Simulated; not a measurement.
Species: Db13+. Configuration: [Hg] 5f(5/2: 5, 7/2: 5) 6p(1/2: 2, 3/2: 0) (not the ground configuration).

Method: Dirac Kohn-Sham, PBE, spin-unpolarised, spherical densities, finite nucleus; Fermi nuclear charge, rms radius 5.96 fm (estimated from 0.836 A^(1/3) + 0.57 fm); computed with a radial shooting solver on a logarithmic mesh with Libxc functionals.

Energy parts (Ry):
| part | energy |
|---|---|
| total | -79338.7406 |
| kinetic | 106155.1362 |
| electron-nucleus | -211571.2413 |
| Hartree | 27293.0866 |
| exchange-correlation | -1215.7221 |

Orbitals (lengths in bohr, moments of r in powers of bohr; r(max) is where P^2 peaks):
orbital	occ.	eigenvalue (Ry)	<1/r>	r(max)	<r^4>	<r^2>	small-component weight
1s1/2	2	-11856.32	159.1	0.006218	9.346e-08	0.0001759	1.75e-01
2s1/2	2	-2350.052	41.68	0.03911	0.00001173	0.002528	4.24e-02
2p1/2	2	-2282.397	41.91	0.02654	6.344e-06	0.001673	4.28e-02
2p3/2	4	-1725.908	26.61	0.03734	0.00001576	0.002825	3.38e-02
3s1/2	2	-630.3178	14.85	0.1116	0.0004182	0.01652	1.48e-02
3p1/2	2	-598.0876	14.82	0.1021	0.0003433	0.01457	1.49e-02
3p3/2	4	-465.5315	10.75	0.1232	0.0006623	0.02056	1.22e-02
3d3/2	4	-415.0042	10.65	0.09369	0.0004046	0.01516	1.21e-02
3d5/2	6	-390.6069	9.961	0.09903	0.0004820	0.01671	1.15e-02
4s1/2	2	-185.3571	6.360	0.2470	0.007985	0.07472	5.66e-03
4p1/2	2	-169.9996	6.265	0.2416	0.007823	0.07311	5.57e-03
4p3/2	4	-133.1998	4.876	0.2808	0.01387	0.09790	4.55e-03
4d3/2	4	-109.1269	4.707	0.2670	0.01351	0.09415	4.32e-03
4d5/2	6	-102.8015	4.463	0.2775	0.01561	0.1015	4.10e-03
4f5/2	6	-71.11654	4.238	0.2293	0.01362	0.08930	3.75e-03
4f7/2	8	-69.30775	4.147	0.2338	0.01457	0.09258	3.66e-03
5s1/2	2	-57.30642	2.923	0.4968	0.1216	0.2959	2.06e-03
5p1/2	2	-50.71080	2.818	0.5041	0.1360	0.3107	1.95e-03
5p3/2	4	-40.62669	2.286	0.5793	0.2384	0.4119	1.56e-03
5d3/2	4	-30.91755	2.087	0.6049	0.3273	0.4742	1.34e-03
5d5/2	6	-29.40620	1.991	0.6269	0.3783	0.5101	1.26e-03
5f5/2	5	-18.09008	1.639	0.6918	0.8011	0.7126	8.97e-04
5f7/2	5	-17.78390	1.606	0.7039	0.8558	0.7372	8.69e-04
6s1/2	2	-21.50697	1.360	0.9830	1.822	1.158	6.55e-04
6p1/2	2	-19.08430	1.276	1.031	2.288	1.293	5.92e-04
6p3/2	0	-16.56884	1.082	1.179	3.761	1.666	4.80e-04

The highest occupied level is 5f7/2 at -241.96 eV. The electron density at the nucleus is 1.878e+07 e/bohr^3. The density falls to 0.001 e/bohr^3 at r = 2.22 bohr.

Cost: the calculation behind this took 0.34 s on one thread (processor not recorded).
